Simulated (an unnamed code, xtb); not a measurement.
## C3H6Be: which of two structures lies lower

We compare X, a singlet given by its coordinates, with Y, `[BeH]/[CH]=C/C`, a singlet. Both are isolated molecules in the gas phase, relaxed with B3LYP/6-31G*.

X (Å):

```xyz
10

C     0.2559   -0.6522   -0.3144
C     0.6183   -0.4155    1.0253
C     0.2948    0.7813    1.6928
Be   -1.1317    0.0818    0.7041
H    -2.4367    0.3268    0.5545
H     0.2769    0.1725   -1.0317
H     0.3561   -1.6422   -0.7427
H     0.7845   -1.2955    1.6506
H     0.3192    1.7269    1.1449
H     0.4241    0.8630    2.7652
```

Close contacts (Å): C1–C2 1.41, C1–Be4 1.87, C2–C3 1.41, C2–Be4 1.85, C3–Be4 1.87, C1–H6 1.09, C1–H7 1.08, C2–H8 1.09, C3–H9 1.09, C3–H10 1.08, Be4–H5 1.34.

Y (Å):

```xyz
10

C    -0.9579   -0.3175    1.0247
C     0.2915   -0.1179    0.5535
C     1.1336    1.1127    0.7469
Be   -1.7968   -1.7248    0.7472
H    -2.4413   -2.8649    0.5063
H    -1.3688    0.5204    1.6006
H     0.7785   -0.9035   -0.0326
H     1.4098    1.5567   -0.2197
H     2.0764    0.8687    1.2562
H     0.6079    1.8703    1.3376
```

Quicker runs give these differences E(Y) − E(X): GFN2-xTB +30.1 kJ/mol; HF/STO-3G −45.6 kJ/mol (at GFN2-xTB geometries); r2SCAN-D4/def2-SVP −16.4 kJ/mol (at GFN2-xTB geometries).

Task: Estimate which is lower in electronic energy at CCSD(T)/def2-TZVP, and by roughly how much.

Result: The CCSD(T)/def2-TZVP calculation puts structure Y lower, by 19.0 kJ/mol.

How the difference moves with the method:

```json
{"level": "GFN2-xTB", "geometry": "GFN2-xTB", "E(Y) − E(X) (kJ/mol)": "+30.1", "departure from the last row (kJ/mol)": "+49.1", "job, with rough time for the two": "optimisation"}
{"level": "HF/STO-3G", "geometry": "GFN2-xTB", "E(Y) − E(X) (kJ/mol)": "−45.6", "departure from the last row (kJ/mol)": "−26.6", "job, with rough time for the two": "single point, 0.6 s"}
{"level": "r2SCAN-D4/def2-SVP", "geometry": "GFN2-xTB", "E(Y) − E(X) (kJ/mol)": "−16.4", "departure from the last row (kJ/mol)": "+2.6", "job, with rough time for the two": "single point, 6.6 s"}
{"level": "B3LYP/6-31G*", "geometry": "B3LYP/6-31G*", "E(Y) − E(X) (kJ/mol)": "−19.2", "departure from the last row (kJ/mol)": "−0.2", "job, with rough time for the two": "optimisation, 57 s"}
{"level": "HF/def2-TZVP", "geometry": "B3LYP/6-31G*", "E(Y) − E(X) (kJ/mol)": "−49.0", "departure from the last row (kJ/mol)": "−30.0", "job, with rough time for the two": "part of the CCSD(T) run"}
{"level": "MP2/def2-TZVP", "geometry": "B3LYP/6-31G*", "E(Y) − E(X) (kJ/mol)": "−11.7", "departure from the last row (kJ/mol)": "+7.3", "job, with rough time for the two": "part of the CCSD(T) run"}
{"level": "CCSD(T)/def2-TZVP", "geometry": "B3LYP/6-31G*", "E(Y) − E(X) (kJ/mol)": "−19.0", "departure from the last row (kJ/mol)": "", "job, with rough time for the two": "single point, 98 s"}
```

GFN2-xTB puts the two in the other order. The largest departure from CCSD(T)/def2-TZVP is that of GFN2-xTB, 49.1 kJ/mol.

With harmonic frequencies from B3LYP/6-31G* (ideal gas, rigid rotor, one conformer each, 298.15 K, 1 atm): on the last row, ΔE + ΔZPE = −16.9, ΔH = −15.7, ΔG = −19.2 kJ/mol.

The correlated steps freeze 3 core orbitals; the last core shell of Be is correlated, in a basis made for valence electrons. Codes used: unnamed code, xtb 6.7.1; the last row on 1 thread of Intel(R) Xeon(R) Processor @ 2.50GHz (Skylake/Cascade Lake) on a shared host.
